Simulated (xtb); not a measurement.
xtb input (GFN2-xTB):

```bash
xtb mol.xyz --gfn 2 --sp --chrg -1 --uhf 0
```
mol.xyz:
```
5

P     -0.09000591    -0.00215091     0.07867543
H     -0.13338891     0.02755526    -1.33512432
H      1.30565829     0.00045897     0.31042723
H      0.07975178     1.70229304    -0.04171292
H      0.09806748    -1.69804361    -0.11372140
```

End of the output:

```
         :::::::::::::::::::::::::::::::::::::::::::::::::::::
         ::                     SUMMARY                     ::
         :::::::::::::::::::::::::::::::::::::::::::::::::::::
         :: total energy              -4.685356472836 Eh    ::
         :: gradient norm              0.031287167644 Eh/a0 ::
         :: HOMO-LUMO gap              3.021277568364 eV    ::
         ::.................................................::
         :: SCC energy                -4.702311399660 Eh    ::
         :: -> isotropic ES            0.111879023571 Eh    ::
         :: -> anisotropic ES          0.018543801258 Eh    ::
         :: -> anisotropic XC          0.004003366727 Eh    ::
         :: -> dispersion             -0.002101121524 Eh    ::
         :: repulsion energy           0.016954926824 Eh    ::
         :: add. restraining           0.000000000000 Eh    ::
         :: total charge              -1.000000000000 e     ::
         :::::::::::::::::::::::::::::::::::::::::::::::::::::

           -------------------------------------------------
          |                Property Printout                |
           -------------------------------------------------

    * Orbital Energies and Occupations

         #    Occupation            Energy/Eh            Energy/eV
      -------------------------------------------------------------
         1        2.0000           -0.4185187             -11.3885
         2        2.0000           -0.2672549              -7.2724
         3        2.0000           -0.2125274              -5.7832
         4        2.0000           -0.2023417              -5.5060
         5        2.0000           -0.1160112              -3.1568 (HOMO)
         6                         -0.0049813              -0.1355 (LUMO)
         7                          0.0910977               2.4789
         8                          0.1215390               3.3072
         9                          0.1734332               4.7194
        10                          0.2327069               6.3323
        11                          0.2898742               7.8879
        12                          1.0480180              28.5180
        13                          1.2351797              33.6110
      -------------------------------------------------------------
                  HL-Gap            0.1110299 Eh            3.0213 eV
             Fermi-level           -0.0604963 Eh           -1.6462 eV

     #   Z          covCN         q      C6AA      α(0)
Note: The following floating-point exceptions are signalling: IEEE_DENORMAL
normal termination of xtb
     1  15 P        3.594    -0.562   187.982    24.629
     2   1 H        0.976    -0.023     3.483     2.916
     3   1 H        0.976    -0.023     3.483     2.916
     4   1 H        0.821    -0.196    10.635     5.117
     5   1 H        0.821    -0.196    10.635     5.117

 Mol. C6AA /au·bohr⁶  :        572.273130
 Mol. C8AA /au·bohr⁸  :      18908.851065
 Mol. α(0) /au        :         40.696663

Wiberg/Mayer (AO) data.
largest (>0.10) Wiberg bond orders for each atom

 ---------------------------------------------------------------------------
     #   Z sym  total        # sym  WBO       # sym  WBO       # sym  WBO
 ---------------------------------------------------------------------------
     1  15 P    3.715 --     3 H    0.961     2 H    0.961     5 H    0.896
                             4 H    0.896
     2   1 H    0.999 --     1 P    0.961
     3   1 H    0.999 --     1 P    0.961
     4   1 H    0.962 --     1 P    0.896
     5   1 H    0.962 --     1 P    0.896
 ---------------------------------------------------------------------------

Topologies differ in total number of bonds
Writing topology from bond orders to xtbtopo.mol

molecular dipole:
                 x           y           z       tot (Debye)
 q only:       -0.021      -0.001       0.019
   full:        0.215       0.005      -0.188       0.726
molecular quadrupole (traceless):
                xx          xy          yy          xz          yz          zz
 q only:        1.939       0.032      -3.866      -0.036      -0.123       1.927
  q+dip:        1.758       0.026      -3.549       0.131      -0.112       1.791
   full:        2.789       0.034      -5.721       0.548      -0.180       2.932

           -------------------------------------------------
          | TOTAL ENERGY               -4.685356472836 Eh   |
          | GRADIENT NORM               0.031287167644 Eh/α |
          | HOMO-LUMO GAP               3.021277568364 eV   |
           -------------------------------------------------

------------------------------------------------------------------------
------------------------------------------------------------------------
 total:
 SCF:
```
